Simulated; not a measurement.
The first iterations of a band of CH4BF + H2S (10 atoms, charge 0, multiplicity 1).

Level of theory: RHF/def2-SVP.

| Quantity | Value |
| --- | --- |
| movable images | 5 |
| climbing image | yes |
| spring | 5.0 eV/Å² |
| optimiser | quadratic models (default) |
| start path | through a guess of the saddle point |
| force threshold | 0.05 eV/Å |
| iteration limit | 60 |
| end points | relaxed |

Image 0:

```xyz
10
Properties=species:S:1:pos:R:3
B -0.230 -0.465 0.009
H -0.423 -0.990 1.073
F 1.031 -0.205 -0.296
C -1.376 -0.166 -1.021
H -1.790 -1.118 -1.375
H -2.198 0.367 -0.536
H -1.037 0.406 -1.885
S -0.028 2.670 1.629
H 1.178 2.495 1.082
H 0.300 2.071 2.777
```

Image 6:

```xyz
10
Properties=species:S:1:pos:R:3
B 0.026 0.777 -0.647
H -0.548 -0.503 3.781
F 1.186 0.299 -1.068
C -1.308 0.111 -1.139
H -1.319 -0.940 -0.837
H -2.208 0.592 -0.759
H -1.336 0.125 -2.232
S 0.040 2.197 0.489
H 1.363 2.351 0.578
H -0.467 0.056 3.292
```

| iteration | highest image above the first end (eV) | largest band force component (eV/Å) |
| --- | --- | --- |
| 1 | 5.493 | 27.753 |
| 2 | 2.969 | 7.116 |
| 3 | 2.055 | 2.855 |
| 4 | 1.800 | 3.018 |
| 5 | 1.294 | 1.923 |
| 6 | 0.952 | 1.183 |
| 7 | 0.805 | 0.864 |

Q: Does the band converge within its limit, and where does its top end?

A: The run converged. It ended after 21 iterations with the highest image 1.866 eV above the first end. Neighbouring images differ by up to 1.8 eV, so the band resolves the path poorly. A vibrational analysis at the climbing image gives one clearly imaginary mode, 1417i cm⁻¹: a first-order saddle point. The orbitals stay closed-shell, which can raise the energy where a bond breaks towards radicals; this wasn't checked here.

The run took 2 min on 1 thread of Arm Neoverse V2, with other jobs on the host, peak memory 0.17 GiB.
